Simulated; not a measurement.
`C[Si](F)(F)[SiH3]`. Charge 0, multiplicity 1.

```xyz
11

C    -0.5571    0.9900    1.3496
Si   -0.5442   -0.4961    0.2526
F    -0.2833   -1.7911    1.1516
F    -2.0030   -0.6807   -0.3728
Si    1.0144   -0.4867   -1.4989
H    -1.3184    0.8789    2.1262
H     0.4126    1.1219    1.8352
H    -0.7799    1.8930    0.7765
H     2.3890   -0.3718   -0.9419
H     0.9091   -1.7382   -2.2929
H     0.7607    0.6808   -2.3852
```

(1) What are the harmonic wavenumbers in cm⁻¹ at PBE0-D4/def2-TZVP (finite differences of forces, unscaled)? (Estimate.)

(2) Is this a minimum?

(3) Give the ideal-gas thermochemistry at 298.15 K and 1 bar (rigid rotor, harmonic oscillator; point group Cs, symmetry number 1).

## Answers

(1) Computed: 84, 131, 132, 151, 225, 263, 301, 439, 505, 506, 712, 769, 787, 856, 901, 921, 937, 944, 1281, 1440, 1443, 2218, 2228, 2237, 3052, 3139, 3143.

(2) Yes, all 27 modes are real.

(3) Zero-point energy 177.9 kJ/mol; H(298) − E = 202.1 kJ/mol; entropy 370.2 J/(mol·K), of which translation 167.7, rotation 115.1, vibration 87.3; G(298) − E = 91.8 kJ/mol. Modes under 100 cm⁻¹ are hindered rotations or soft bends, so the harmonic entropy is rough.

Wall-clock times of runs on this molecule (11 atoms): PBE0-D4/def2-TZVP relaxation, 18 s; PBE0-D4/def2-TZVP vibrational analysis, 2.3 min. They ran on 4 threads of Arm Neoverse V1. The hosts were shared with other jobs. The program was a development build.
